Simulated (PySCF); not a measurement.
Atom-mapped SMILES (the numbers label the heavy atoms): `[CH3:1][CH2:2][CH2:3]/[CH:4]=[N:5]/[SiH2:6][PH2:7]`; H(Xn) means a hydrogen on atom n.

PySCF 2.14.0 with density-fitted response routines calculation with GFN2-xTB geometry and GIAO PBE0/pcSseg-1 shieldings; gas phase, one averaged value for each set of equivalent atoms, no relativistic terms, one conformer.

List the cross peaks expected in HSQC, COSY and HMBC spectra.

Answers



HSQC (one-bond C–H):
| δH | δC |
| --- | --- |
| 8.66 (H(C4)) | 185.2 (C4) |
| 2.39 (H(C3)) | 49.2 (C3) |
| 1.61 (H(C2)) | 21.7 (C2) |
| 0.95 (H(C1)) | 15.3 (C1) |

COSY cross peaks (H two or three bonds apart, from the bond graph; peaks can be absent where the dihedral angle is near 90°):
| δH | δH |
| --- | --- |
| 8.66 (H(C4)) | 2.39 (H(C3)) |
| 5.58 (H(Si6)) | 1.16 (H(P7)) |
| 2.39 (H(C3)) | 1.61 (H(C2)) |
| 1.61 (H(C2)) | 0.95 (H(C1)) |

HMBC (two and three bonds, from the bond graph):
| δH | δC |
| --- | --- |
| 8.66 (H(C4)) | 49.2 (C3), 21.7 (C2) |
| 5.58 (H(Si6)) | 185.2 (C4) |
| 2.39 (H(C3)) | 185.2 (C4), 21.7 (C2), 15.3 (C1) |
| 1.61 (H(C2)) | 185.2 (C4), 49.2 (C3), 15.3 (C1) |
| 0.95 (H(C1)) | 49.2 (C3), 21.7 (C2) |

Shifts are taken against calculated references (same method and geometry level): TMS for $^{1}$H (σref 31.72) and $^{13}$C (σref 186.93).

Short H···H contacts in this conformer between protons four or more bonds apart (candidates for NOE cross peaks, intensity ∝ r⁻⁶): H(C1)···H(C3) 2.54 Å, H(C2)···H(C4) 2.59 Å.

Shifts are as computed. Against solution values, carbons near 30 ppm lie about +3 ppm off and those near 130 ppm about +5 ppm. Of 1309 compounds with measured shifts, 239 miss one by over three times the rms of a fit or turn the order of signals round; such compounds aren't used in these exercises.

The PBE0/pcSseg-1 NMR shielding run behind this (19 atoms in its input) needed 39 s on one thread of Arm Neoverse V1, with a peak memory of 0.86 GiB. The host was shared with other jobs.
